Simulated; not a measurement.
Species: Hs I. Configuration: [Rn] 5f14 6d7 7s1 (not the ground configuration). Calculated with a radial shooting solver on a logarithmic mesh with Libxc functionals: Dirac Kohn-Sham, LDA (Slater exchange, Perdew-Wang correlation), spin-unpolarised, spherical densities, finite nucleus; open shells are shared between the two j in proportion to 2j + 1; Fermi nuclear charge, rms radius 5.97 fm (estimated from 0.836 A^(1/3) + 0.57 fm).

Normalised radial functions P(r) = r R(r) (large component), r in bohr:

r,6p3/2
0.002233,0.0102
0.003076,0.0175
0.004202,0.0292
0.00574,0.0474
0.007842,0.0745
0.0108,0.1125
0.01475,0.1564
0.02016,0.1950
0.02776,0.2021
0.03792,0.1401
0.05181,-0.0104
0.07078,-0.1997
0.09747,-0.2722
0.1332,-0.0686
0.1819,0.2855
0.2485,0.3362
0.3422,-0.1487
0.4676,-0.5470
0.6388,-0.1792
0.8727,0.6255
1.202,1.0216
1.642,0.7882
2.243,0.3690
3.089,0.1017
4.22,0.0161
5.765,0.0012
7.876,0.0000

6p3/2: eigenvalue -39.946 eV, 4 radial nodes at r = 0.0509, 0.142, 0.316, 0.686 bohr, <r> = 1.37 bohr, 90 % of the charge inside 1.97 bohr.

Run time: the run behind this took 0.28 s of wall time on one thread of Arm Neoverse N1. The host was shared, so the time is rough.
